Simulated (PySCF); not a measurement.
Input for PySCF:
```python
from pyscf import gto, scf, dft

mol = gto.Mole()
mol.atom = '''
    C     1.95179505   -1.60399281   -0.93866634
    Si    1.51442239    0.15189073   -0.57504749
    C     2.77705771    0.95376545    0.60630087
    O     0.06125965    0.23208116    0.15292714
    Si   -1.45231094   -0.18008438    0.57029738
    C    -2.29249994   -1.08439327   -0.87387750
    C    -2.37307152    1.42429876    0.99636628
    H     2.91055347   -1.89504606   -1.32957054
    H     1.26628988   -2.41711128   -0.77606579
    H     1.38510064    0.96160406   -1.79775266
    H     2.82944805    0.42552878    1.55366082
    H     2.51174679    1.98527234    0.81652142
    H     3.76835764    0.94773245    0.16497223
    H    -1.32610758   -1.06122922    1.73958173
    H    -3.30683604   -1.37959823   -0.62444550
    H    -1.74558581   -1.98278103   -1.14425824
    H    -2.34046795   -0.45646569   -1.75952578
    H    -1.86404260    1.97072778    1.78445613
    H    -3.38220873    1.21709517    1.33859359
    H    -2.44557292    2.08426380    0.13617706
'''
mol.basis = 'sto-3g'
mol.spin = 1
mol.verbose = 3
mol.build()

mf = dft.UKS(mol)
mf.xc = 'pbe0'
mf.grids.atom_grid = (99, 590)
mf.grids.prune = None
mf.kernel()
```

Problem. Predict the dipole moment from PBE0/STO-3G in PySCF.

Solution. 0.36 D

Problem. Predict the <S^2> from PBE0/STO-3G.

Solution. 0.755

Problem. Predict the Mulliken (on the basis functions themselves) charges in atom order from PBE0/STO-3G.

Solution. C1 -0.34, Si2 0.83, C3 -0.41, O4 -0.57, Si5 0.84, C6 -0.42, C7 -0.42, H8 0.06, H9 0.06, H10 -0.14, H11 0.07, H12 0.08, H13 0.07, H14 -0.15, H15 0.07, H16 0.07, H17 0.07, H18 0.07, H19 0.07, H20 0.07

Problem. What HOMO energy does PBE0/STO-3G give?

Solution. -3.65 eV

Problem. Estimate the nuclear repulsion energy that PBE0/STO-3G returns for this input.

Solution. 459.5681 Eh

Problem. What total energy does PBE0/STO-3G give?

Solution. -804.351659 Ha

These values belong to the state on which the SCF converged, which isn't shown to be the lowest.
